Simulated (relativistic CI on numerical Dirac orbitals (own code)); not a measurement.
Sensitivity of the levels of Th LXXI to α and to the nuclear radius

Method of calculation: Dirac-Coulomb-Breit CI, separate exchange-only KLI orbitals for each configuration, derivatives by finite differences, unscaled Slater integrals, QED left out (own radial code, finite nucleus).

Configurations in the expansion (outside the closed core [Ne]): 3s2 3p6 3d2, 3s2 3p5 3d3, 3s2 3p4 3d4, 3s 3p6 3d3, 3s 3p5 3d4, 3s2 3p6 3d 4s, 3s2 3p6 3d 4p, 3s2 3p6 4s2. Levels of other configurations are missing.

With x = (α/α₀)² − 1 an excitation energy changes as ω = ω₀ + qx; K = 2q/ω₀ is the relative enhancement. Terms are leading LS components, so labels can repeat. The field-shift factor is F = δν/δ⟨r²⟩ for the transition from the lowest level.

Lowest level 3s2 3p6 3d2 3F_2.

| Level | ω₀ (cm⁻¹) | q (cm⁻¹) | F (GHz/fm²) |
| --- | --- | --- | --- |
| 3s2 3p6 3d2 3P_0 | 254046 | 32750 | 2.96 |
| 3s2 3p6 3d2 3F_3 | 1487750 | 1.568e+06 | 94.2 |
| 3s2 3p6 3d2 3P_2 | 1595453 | 1.572e+06 | 92.3 |
| 3s2 3p6 3d2 1G_4 | 1632462 | 1.562e+06 | 95.4 |
| 3s2 3p6 3d2 3P_1 | 1653485 | 1.591e+06 | 92.6 |
| 3s2 3p5 3d3 3D°_2 | 2921672 | 265000 | 66.4 |
| 3s2 3p5 3d3 5D°_1 | 2990729 | 294200 | 66.9 |
| 3s2 3p5 3d3 3P°_0 | 3019182 | 280400 | 63.3 |
| 3s2 3p5 3d3 3F°_3 | 3027370 | 254400 | 69 |
| 3s2 3p6 3d2 3F_4 | 3057252 | 3.134e+06 | 188 |
| 3s2 3p6 3d2 1D_2 | 3149514 | 3.153e+06 | 187 |
| 3s2 3p6 3d2 1S_0 | 3395800 | 3.164e+06 | 193 |
| 3s2 3p5 3d3 5F°_3 | 4306158 | 1.816e+06 | 165 |
| 3s2 3p5 3d3 5G°_4 | 4366266 | 1.808e+06 | 169 |
| 3s2 3p5 3d3 5S°_2 | 4381794 | 1.82e+06 | 162 |
| 3s2 3p5 3d3 5D°_2 | 4419262 | 1.84e+06 | 160 |
| 3s2 3p5 3d3 5D°_1 | 4428945 | 1.832e+06 | 152 |
| 3s2 3p5 3d3 3H°_6 | 4445389 | 1.764e+06 | 174 |
| 3s2 3p5 3d3 3G°_5 | 4449015 | 1.79e+06 | 172 |
| 3s2 3p5 3d3 5D°_0 | 4456250 | 1.825e+06 | 154 |
| 3s2 3p5 3d3 3G°_3 | 4456927 | 1.816e+06 | 158 |
| 3s2 3p5 3d3 3F°_4 | 4463523 | 1.803e+06 | 158 |
| 3s2 3p5 3d3 3G°_4 | 4529602 | 1.803e+06 | 162 |

At this charge energies of transitions that change n are usually good to better than 1 %, and those within a shell (Δn = 0) to a few per cent.

Problem. Which transition from the lowest level has the largest |K|?

Solution. 3s2 3p6 3d2 3F_3 at 1487750 cm⁻¹, K = 2.11.
